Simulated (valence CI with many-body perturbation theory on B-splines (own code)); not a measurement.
## E1 transitions of Lv⁸³⁺

Computed by relativistic CI+MBPT: five valence electrons over a frozen Dirac-Fock core [Ar] 3d10, a basis of 9 s, 9 p, 8 d, 6 f, 3 g, 1 h functions for each j, with the one-electron correlation potential Σ1 (screened to all orders), the two-electron term Σ2, the three-electron term Σ3, Breit, model QED; selected single and double excitations, second order for the rest (own B-spline code, finite nucleus).

The last digits are not significant, and no measured levels were compared; by estimate large intervals hold to a few tenths of a per cent, small ones and those within an open d or f shell to about a per cent. Among the levels kept, up to 620 cm⁻¹ of a level comes from second order outside the variational space, and about a tenth of that is noise between levels of different J, which matters for small intervals. The start configuration was taken from a lighter ion of the sequence.

Lines 51 to 100 of 226 in falling wavelength, among levels below 2088.9 eV, chosen from the strongest by gf and those to the six lowest levels. Wavelengths and rates use the calculated energies. Electric multipoles are in the length gauge, E1 and E2 with the static RPA response of the core. Weak lines are less certain than strong ones. Lines between different terms over intervals too small for the method are left out, as are lines whose strength nearly cancels. Where a level lies close to another of its J and parity, the split of strength between their lines is uncertain. The highest levels of a list are the least certain.

Levels are named by their leading jj configuration (3d3/2^4 stands for four electrons in 3d with j = 3/2), which in mixed levels can hold well under half, so a name can repeat and another be missing. Letters in brackets count levels of one name in rising energy.

```
λ vac (nm)                               Upper                               Lower   A (s⁻¹)  log gf  Branch %
     3.976  (4s 4p1/2^2 4p3/2 4d3/2) J=5/2 [a]          (4s 4p1/2^2 4p3/2^2) J=5/2  4.06e+10   -1.24      11.8
     3.970  (4s^2 4p1/2 4p3/2 4d3/2) J=5/2 [a]          (4s^2 4p1/2 4p3/2^2) J=3/2  2.01e+08   -3.55       0.3
     3.965  (4s 4p1/2^2 4p3/2 4d3/2) J=3/2 [a]          (4s 4p1/2^2 4p3/2^2) J=5/2  8.63e+10   -1.09       4.7
     3.947  (4s^2 4p1/2 4p3/2 4f5/2) J=7/2 [a]  (4s^2 4p1/2 4p3/2 4d5/2) J=7/2 [b]  2.80e+10   -1.28       0.8
     3.942  (4s^2 4p1/2 4p3/2 4d3/2) J=3/2 [a]          (4s^2 4p1/2 4p3/2^2) J=3/2  3.18e+10   -1.53       0.9
     3.940  (4s^2 4p1/2 4d3/2 4d5/2) J=7/2 [a]      (4s^2 4p1/2 4p3/2 4d5/2) J=9/2  2.32e+10   -1.36       1.7
     3.940  (4s^2 4p1/2 4p3/2 4d3/2) J=1/2 [a]          (4s^2 4p1/2 4p3/2^2) J=3/2  3.57e+10   -1.78      53.6
     3.931          (4s^2 4p1/2^2 4d3/2) J=3/2          (4s^2 4p1/2^2 4p3/2) J=3/2  8.55e+10   -1.10     100.0
     3.908          (4s 4p1/2^2 4d3/2^2) J=3/2  (4s 4p1/2^2 4p3/2 4d3/2) J=3/2 [a]  7.11e+10   -1.19      24.1
     3.898      (4s^2 4p1/2 4d3/2 4d5/2) J=9/2      (4s^2 4p1/2 4p3/2 4d5/2) J=9/2  8.62e+10   -0.71      16.6
     3.898          (4s 4p1/2^2 4d3/2^2) J=5/2      (4s 4p1/2^2 4p3/2 4d3/2) J=7/2  5.36e+10   -1.14      14.4
     3.872          (4s^2 4p1/2 4d3/2^2) J=5/2  (4s^2 4p1/2 4p3/2 4d3/2) J=3/2 [a]  3.70e+10   -1.30       0.1
     3.846          (4s^2 4p1/2 4d3/2^2) J=5/2  (4s^2 4p1/2 4p3/2 4d3/2) J=5/2 [a]  5.11e+10   -1.17       0.2
     3.845      (4s 4p1/2^2 4p3/2 4d3/2) J=7/2          (4s 4p1/2^2 4p3/2^2) J=5/2  2.74e+10   -1.31       9.1
     3.772          (4s 4p1/2^2 4d3/2^2) J=5/2  (4s 4p1/2^2 4p3/2 4d3/2) J=5/2 [a]  6.36e+10   -1.09      17.1
     3.724          (4s^2 4p1/2^2 4f5/2) J=5/2          (4s^2 4p1/2^2 4d5/2) J=5/2  3.05e+10   -1.42       1.5
     3.536  (4s^2 4p1/2 4p3/2 4d3/2) J=5/2 [b]          (4s^2 4p1/2 4p3/2^2) J=3/2  1.67e+10   -1.73       0.0
     3.500  (4s^2 4p1/2 4p3/2 4f5/2) J=7/2 [b]  (4s^2 4p1/2 4p3/2 4d5/2) J=7/2 [a]  4.30e+10   -1.20       0.1
     3.493  (4s^2 4p1/2 4p3/2 4d3/2) J=3/2 [b]          (4s^2 4p1/2 4p3/2^2) J=3/2  5.20e+09   -2.42       0.0
     3.478  (4s^2 4p1/2 4p3/2 4d3/2) J=1/2 [b]          (4s^2 4p1/2 4p3/2^2) J=3/2  6.83e+10   -1.61       0.1
     3.073          (4s^2 4p1/2^2 4f7/2) J=7/2          (4s^2 4p1/2^2 4d5/2) J=5/2  8.59e+11   -0.01      99.8
     2.738          (4s 4p1/2^2 4p3/2^2) J=5/2          (4s^2 4p1/2^2 4f7/2) J=7/2  1.65e+08   -3.95       0.0
     2.428  (4s 4p1/2^2 4p3/2 4d5/2) J=3/2 [a]          (4s 4p1/2^2 4p3/2^2) J=3/2  1.13e+12   -0.40      17.1
     2.421  (4s 4p1/2^2 4p3/2 4d5/2) J=3/2 [a]          (4s 4p1/2^2 4p3/2^2) J=1/2  2.61e+11   -1.04       4.0
     2.407  (4s^2 4p1/2 4p3/2 4f5/2) J=5/2 [a]  (4s^2 4p1/2 4p3/2 4d3/2) J=5/2 [b]  8.39e+10   -1.36       2.8
     2.398  (4s^2 4p1/2 4d3/2 4d5/2) J=7/2 [a]      (4s^2 4p1/2 4p3/2 4d3/2) J=7/2  6.89e+11   -0.32      49.2
     2.387  (4s^2 4p1/2 4p3/2 4d5/2) J=3/2 [a]          (4s^2 4p1/2 4p3/2^2) J=5/2  1.98e+11   -1.17       9.9
     2.383      (4s^2 4p1/2 4d3/2 4d5/2) J=9/2      (4s^2 4p1/2 4p3/2 4d3/2) J=7/2  4.26e+11   -0.44      82.1
     2.383  (4s^2 4p1/2 4d3/2 4d5/2) J=5/2 [a]      (4s^2 4p1/2 4p3/2 4d3/2) J=7/2  8.05e+10   -1.39       2.1
     2.382  (4s^2 4p1/2 4p3/2 4f5/2) J=5/2 [b]  (4s^2 4p1/2 4p3/2 4d3/2) J=5/2 [b]  6.96e+11   -0.45       2.3
     2.371  (4s^2 4p1/2 4p3/2 4d5/2) J=5/2 [a]          (4s^2 4p1/2 4p3/2^2) J=5/2  1.37e+12   -0.16      71.8
     2.369          (4s 4p1/2^2 4p3/2^2) J=5/2          (4s^2 4p1/2^2 4f5/2) J=5/2  1.89e+08   -4.02       0.0
     2.353  (4s^2 4p1/2 4d3/2 4d5/2) J=7/2 [a]  (4s^2 4p1/2 4p3/2 4d3/2) J=5/2 [a]  5.81e+11   -0.41      41.5
     2.348  (4s^2 4p1/2 4p3/2 4d5/2) J=3/2 [a]          (4s^2 4p1/2 4p3/2^2) J=3/2  1.72e+12   -0.24      86.0
     2.347  (4s^2 4p1/2 4p3/2 4f5/2) J=3/2 [b]  (4s^2 4p1/2 4p3/2 4d3/2) J=3/2 [b]  1.37e+12   -0.34       7.5
     2.347  (4s^2 4p1/2 4d3/2 4d5/2) J=5/2 [a]  (4s^2 4p1/2 4p3/2 4d3/2) J=3/2 [a]  4.84e+11   -0.62      12.8
     2.344  (4s 4p1/2^2 4p3/2 4d5/2) J=5/2 [a]          (4s 4p1/2^2 4p3/2^2) J=5/2  1.87e+12   -0.03      23.9
     2.337  (4s^2 4p1/2 4d3/2 4d5/2) J=5/2 [a]  (4s^2 4p1/2 4p3/2 4d3/2) J=5/2 [a]  1.33e+12   -0.18      35.4
     2.332      (4s 4p1/2^2 4p3/2 4d5/2) J=1/2          (4s 4p1/2^2 4p3/2^2) J=1/2  2.80e+12   -0.34      84.5
     2.332  (4s^2 4p1/2 4p3/2 4d5/2) J=5/2 [a]          (4s^2 4p1/2 4p3/2^2) J=3/2  4.66e+11   -0.64      24.4
     2.330          (4s^2 4p1/2^2 4d5/2) J=5/2          (4s^2 4p1/2^2 4p3/2) J=3/2  2.69e+12    0.12     100.0
     2.330      (4s^2 4p1/2 4p3/2 4f5/2) J=1/2  (4s^2 4p1/2 4p3/2 4d3/2) J=1/2 [b]  1.36e+12   -0.65      67.0
     2.323  (4s 4p1/2^2 4p3/2 4d5/2) J=3/2 [b]          (4s 4p1/2^2 4p3/2^2) J=3/2  3.37e+11   -0.96       1.2
     2.323      (4s^2 4p1/2 4p3/2 4f5/2) J=1/2  (4s^2 4p1/2 4p3/2 4d3/2) J=3/2 [b]  2.97e+11   -1.32      14.6
     2.320  (4s^2 4p1/2 4p3/2 4d5/2) J=3/2 [b]          (4s^2 4p1/2 4p3/2^2) J=1/2  2.67e+12   -0.06      85.4
     2.320  (4s^2 4p1/2 4d3/2 4d5/2) J=3/2 [a]  (4s^2 4p1/2 4p3/2 4d3/2) J=1/2 [a]  6.01e+11   -0.71      16.3
     2.319  (4s^2 4p1/2 4d3/2 4d5/2) J=5/2 [b]  (4s^2 4p1/2 4p3/2 4d3/2) J=3/2 [b]  3.35e+12    0.21       5.5
     2.319  (4s^2 4p1/2 4d3/2 4d5/2) J=3/2 [a]  (4s^2 4p1/2 4p3/2 4d3/2) J=3/2 [a]  1.79e+12   -0.24      48.6
     2.317  (4s 4p1/2^2 4p3/2 4d5/2) J=3/2 [b]          (4s 4p1/2^2 4p3/2^2) J=1/2  2.24e+12   -0.14       8.0
     2.317  (4s^2 4p1/2 4d3/2 4d5/2) J=3/2 [b]  (4s^2 4p1/2 4p3/2 4d3/2) J=1/2 [b]  2.69e+12   -0.06       3.6
```

Task: How does gf follow from A for the line at 2.398 nm?

Result: gf = 1.4992 × (2J+1)_upper × A / σ², with σ = 4169437 cm⁻¹ and 2J+1 = 8: gf = 0.475.

Time and hardware: the run behind this took 3.7 min of wall time on one thread of Intel Xeon 6975P-C (Granite Rapids). The host was shared with other jobs.
